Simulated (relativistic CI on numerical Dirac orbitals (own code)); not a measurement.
## Electric-dipole lines of Po⁶⁺

Calculated at this level of theory: Dirac-Coulomb-Breit CI, orbitals from a KLI potential per configuration, a model potential for QED, unscaled Slater integrals (own radial code, finite nucleus).

Configuration list (outside the closed core [Kr] 4d10 4f14 5s2): 5p6.5d10, 5p6.5d9.6s, 5p6.5d9.5f, 5p6.5d9.6p, 5p6.5d9.5g, 5p6.5d9.6d, 5p6.5d9.7s, 5p6.5d9.7p, 5p6.5d9.6f, 5p6.5d9.7d, 5p6.5d9.8s, 5p6.5d9.8p, 5p5.5d10.5f, 5p6.5d9.7f, 5p5.5d10.5g, 5p5.5d10.6s. Double excitations out of closed p, d and f shells are left out; levels of such configurations are missing from the list, as are those of other unlisted configurations, and high levels can miss mixing partners.

```
λ vac (Å)                  Lower                    Upper   A (s⁻¹)  E lower (cm⁻¹)  E upper (cm⁻¹)
   132.99      5p6.5d10 1S_0 [1]   5p6.5d9.7f 1P°_1 [165]  6.12e+11               0          751936
   139.32      5p6.5d10 1S_0 [1]   5p6.5d9.7f 3D°_1 [157]  1.78e+11               0          717781
   147.27      5p6.5d10 1S_0 [1]   5p6.5d9.6f 1P°_1 [131]  2.37e+11               0          679005
   159.66    5p6.5d9.6s 3D_2 [3]  5p5.5d10.6s 1P°_1 [167]  2.88e+11          200049          826391
   159.68    5p6.5d9.6s 3D_3 [2]  5p5.5d10.6s 3P°_2 [166]  3.02e+11          194619          820855
   180.47      5p6.5d10 1S_0 [1]    5p6.5d9.5f 1P°_1 [59]  3.34e+11               0          554116
   545.65  5p6.5d9.5f 3H°_6 [21]     5p6.5d9.5g 3I_7 [98]  1.47e+10          467714          650982
   548.60   5p6.5d9.6p 3P°_2 [6]     5p6.5d9.6d 3D_2 [29]  1.13e+10          297642          479923
   553.39  5p6.5d9.5f 3H°_5 [22]    5p6.5d9.5g 1I_6 [100]  1.37e+10          470531          651236
   558.24   5p6.5d9.6p 3F°_2 [8]     5p6.5d9.6d 3G_3 [46]  1.35e+10          327868          507003
   567.26   5p6.5d9.6p 3F°_3 [7]     5p6.5d9.6d 3G_4 [27]  1.44e+10          302079          478365
   577.88  5p6.5d9.5f 3G°_5 [30]    5p6.5d9.5g 3H_6 [106]  1.22e+10          480271          653318
   656.69    5p6.5d9.6s 3D_3 [2]    5p6.5d9.6p 3D°_3 [13]  4.69e+09          194619          346898
   682.19   5p6.5d9.6d 3G_4 [27]    5p6.5d9.6f 3H°_5 [76]  9.80e+09          478365          624952
   692.00  5p6.5d9.6p 3F°_4 [10]     5p6.5d9.6d 3G_5 [33]  1.13e+10          338198          482708
   696.48    5p6.5d9.6s 3D_3 [2]    5p6.5d9.6p 3F°_4 [10]  6.77e+09          194619          338198
   697.04  5p6.5d9.6p 3F°_3 [15]     5p6.5d9.6d 3G_4 [51]  1.10e+10          369597          513061
   705.15   5p6.5d9.6d 3G_5 [33]    5p6.5d9.6f 3H°_6 [75]  1.01e+10          482708          624522
   706.45    5p6.5d9.6s 1D_2 [5]    5p6.5d9.6p 3F°_3 [15]  6.29e+09          228045          369597
   706.74  5p6.5d9.6p 3D°_3 [13]     5p6.5d9.6d 3F_4 [38]  7.62e+09          346898          488392
```

Terms are leading LS components. Brackets give the number of a level in order of energy, since labels repeat. The list gives strong lines, with weight on those to low levels, without lines whose two gauges differ by over a factor of 2.5, among the lowest 167 of 193 levels, so that lines to higher ones, which can be the strongest, are missing. Levels whose partners in the same complex of configurations lie outside the list can be far off, and so can their lines. Rates are taken at the computed energies, electric ones in the length gauge.

At this charge configurations can still be misplaced by up to about 7 % of their energy. Levels and lines within the n = 5 or 6 shells can be off by up to 10 % or somewhat more, and those that change n by about 2 %, since core polarisation is missing. Levels that differ in their count of f electrons can be misplaced by several ten thousand cm⁻¹, since the correlation energy of f electrons is missing or only estimated; rates across such gaps can be off by orders of magnitude.

LS names give the leading component of a level, which can be under half, so a name can repeat, a term be missing and a line seem to break the LS rules.

Timing: the run behind this took 1.7 s of wall time on one thread of Arm Neoverse V2. The host was shared with other jobs.
